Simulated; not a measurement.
All-electron atom: the radium ion Ra64+ in [Ar] 3d6 (the NIST ground configuration).

Calculated with a radial shooting solver on a logarithmic mesh with Libxc functionals: Dirac Kohn-Sham, BLYP, spin-unpolarised, spherical densities, finite nucleus; open shells fill j = l - 1/2 first; Fermi nuclear charge, rms radius 5.7211 fm.

Energy parts (eV):
part                       energy
total                  -570731.29
kinetic                 700762.47
electron-nucleus      -1339552.00
Hartree                  75474.92
exchange-correlation     -7416.68

Orbitals (lengths in bohr, moments of r in powers of bohr; r(max) is where P^2 peaks; r(90%) holds 90 % of the orbital's charge):
1s1/2: occ. 2; eigenvalue (eV) -108450.4; r(90%) 0.0269; r(max) 0.008783
2s1/2: occ. 2; eigenvalue (eV) -23507.70; r(90%) 0.0949; r(max) 0.05179
2p1/2: occ. 2; eigenvalue (eV) -22846.63; r(90%) 0.0824; r(max) 0.03734
2p3/2: occ. 4; eigenvalue (eV) -19742.38; r(90%) 0.0950; r(max) 0.04571
3s1/2: occ. 2; eigenvalue (eV) -8768.109; r(90%) 0.223; r(max) 0.1431
3p1/2: occ. 2; eigenvalue (eV) -8490.433; r(90%) 0.214; r(max) 0.1324
3p3/2: occ. 4; eigenvalue (eV) -7717.637; r(90%) 0.234; r(max) 0.1480
3d3/2: occ. 4; eigenvalue (eV) -7305.388; r(90%) 0.208; r(max) 0.1132
3d5/2: occ. 2; eigenvalue (eV) -7138.780; r(90%) 0.213; r(max) 0.1174

The highest occupied level is 3d5/2 at -7138.8 eV. Summed over all electrons, <r^2> = 0.3767 bohr^2, which gives a Langevin (diamagnetic) susceptibility term of -0.298 x 10^-6 cm^3/mol.

Timing: the run behind this took 0.05 s on one thread (processor not recorded).
